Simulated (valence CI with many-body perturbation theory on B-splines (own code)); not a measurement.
Values are calculated unless marked as measured or tabulated.
# Fm XXXVII: magnetic and hyperfine properties of the levels

Method: configuration interaction combined with many-body perturbation theory (CI+MBPT): four valence electrons over a frozen Dirac-Fock core [Kr] 4d10 4f14, a basis of 11 s, 11 p, 10 d, 8 f, 5 g, 2 h functions for each j, with the one-electron correlation potential Σ1 (screened to all orders), the two-electron term Σ2, the three-electron term Σ3, Breit, model QED; selected single and double excitations, second order for the rest, scaled by the run's own slope (own B-spline code, finite nucleus).

No measured spectrum was set against this ion. As an estimate, large intervals hold to a few tenths of a per cent, small ones and those within an open d or f shell to about a per cent. The list stops below the first excitations out of the core.

A/g_I is the dipole constant over the nuclear g factor μ/I (μ in nuclear magnetons, uniformly magnetised nucleus), B/Q the quadrupole constant per barn. Both hold the static response of the core; the bare values leave it out. Large factors of s and p1/2 electrons are usually good to 5 to 10 %; those of open d and f shells near neutrality can be off by tens of per cent, and small factors of p3/2, d and f electrons come from cancelling terms and can be off by a factor of two or in sign, in half-filled shells by more. B is blank for J = 1/2, where it vanishes, and for nearly pure S terms. Energies count from the lowest level. Levels with J = 0 are left out.

Levels are named by their leading jj configuration (3d3/2^4 stands for four electrons in 3d with j = 3/2), which in mixed levels can hold well under half, so a name can repeat and another be missing.

| Level | E (eV) | g | A/g_I (MHz) | A/g_I bare | B/Q (MHz/b) | B/Q bare |
| --- | --- | --- | --- | --- | --- | --- |
| (5s^2 5p1/2 5p3/2) J=1 | 120.63 | 1.498 | -161000 | -158000 | 54500 | 51900 |
| (5s^2 5p1/2 5p3/2) J=2 | 123.63 | 1.171 | 254000 | 243000 | 99800 | 95000 |
| (5s 5p1/2^2 5p3/2) J=2 | 204.50 | 1.534 | 635000 | 609000 | 102000 | 97200 |
| (5s 5p1/2^2 5p3/2) J=1 | 214.46 | 1.111 | -534000 | -517000 | 66200 | 63100 |
| (5s^2 5p3/2^2) J=2 | 246.66 | 1.323 | 47000 | 43300 | 9070 | 8690 |

Cost: a run of the calculation behind this took 1.8 min of wall time on one thread of Arm Neoverse V1. The host was shared with other jobs, which can slow a run.
